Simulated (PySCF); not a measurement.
**NMR parameters of Hf(C5H4Me)H3**

Hf(C5H4Me)H3, C6H10Hf, point group C1.

Geometry (Å), atoms numbered from 1 in this order:
```xyz
17

Hf   -0.299   -0.432   -1.575
C     0.358    0.500    0.646
C     1.247    1.700    0.693
C    -1.062    0.505    0.597
C    -1.509   -0.840    0.547
C    -0.374   -1.681    0.564
C     0.778   -0.855    0.622
H     2.212    1.500    0.207
H     1.448    1.989    1.737
H     0.781    2.564    0.195
H    -1.694    1.392    0.598
H    -2.546   -1.169    0.478
H    -0.387   -2.770    0.520
H     1.813   -1.194    0.642
H     1.503   -0.436   -2.048
H    -1.119    1.156   -2.107
H    -1.178   -1.930   -2.255
```

GIAO calculations in PySCF 2.14 on the PBE0-D3(BJ)/def2-SVP structure: isolated species, scalar relativity only through the core potential, equivalent atoms averaged; basis pcSseg-1 (def2-TZVP on Hf).

Q: Give the isotropic shieldings (ppm) with KT2, PBE0.

A: 
| atoms | environment | KT2 | PBE0 |
| --- | --- | --- | --- |
| C2 | carbon bonded to 3 C, Hf | 52.7 | 46.0 |
| C5/C6 | carbon bonded to 2 C, Hf, H | 72.8 | 65.6 |
| C4/C7 | carbon bonded to 2 C, Hf, H | 81.9 | 73.6 |
| C3 | carbon bonded to C, 3 H | 167.5 | 169.0 |
| H11/H14 | hydrogen on a carbon bonded to 2 C, Hf | 24.55 | 24.46 |
| H12/H13 | hydrogen on a carbon bonded to 2 C, Hf | 24.75 | 24.71 |
| H15/H16/H17 | hydrogen on a Hf bonded to 5 C | 25.71 | 26.07 |
| H8/H9/H10 | hydrogen on a carbon bonded to C | 29.03 | 29.11 |
| HOMO–LUMO gap (eV) | – | 3.94 | 6.10 |

Q: And the chemical shifts, against references computed in the same way?

A: 
| atoms | nucleus, reference | KT2 | PBE0 |
| --- | --- | --- | --- |
| C2 | 13C, TMS | 130.6 | 138.4 |
| C5/C6 | 13C, TMS | 110.4 | 118.8 |
| C4/C7 | 13C, TMS | 101.3 | 110.8 |
| C3 | 13C, TMS | 15.8 | 15.4 |
| H11/H14 | 1H, TMS | 6.63 | 6.81 |
| H12/H13 | 1H, TMS | 6.43 | 6.55 |
| H15/H16/H17 | 1H, TMS | 5.47 | 5.20 |
| H8/H9/H10 | 1H, TMS | 2.15 | 2.16 |

Q: Which part of the shielding of C2 depends on the functional?

A: Diamagnetic: KT2 258, PBE0 258 ppm; paramagnetic: KT2 -205, PBE0 -212 ppm. The diamagnetic part, set mainly by inner electrons, hardly moves; the paramagnetic part goes with low-lying magnetically allowed excitations and carries the spread.

Hf is described by an effective core potential, so it has no shielding of its own here; spin–orbit effects on the atoms bonded to it, which can be large, are absent, and the values of these neighbours are rough.

Wall times with 17 atoms in the input: PBE0/pcSseg-1 Hf:def2-TZVP NMR shielding, 1.7 min; KT2/pcSseg-1 Hf:def2-TZVP NMR shielding, 1.9 min. They ran on one thread of Intel Xeon at 2.5 GHz. This isn't a like-for-like benchmark. The hosts were shared with other jobs, which can slow a run.
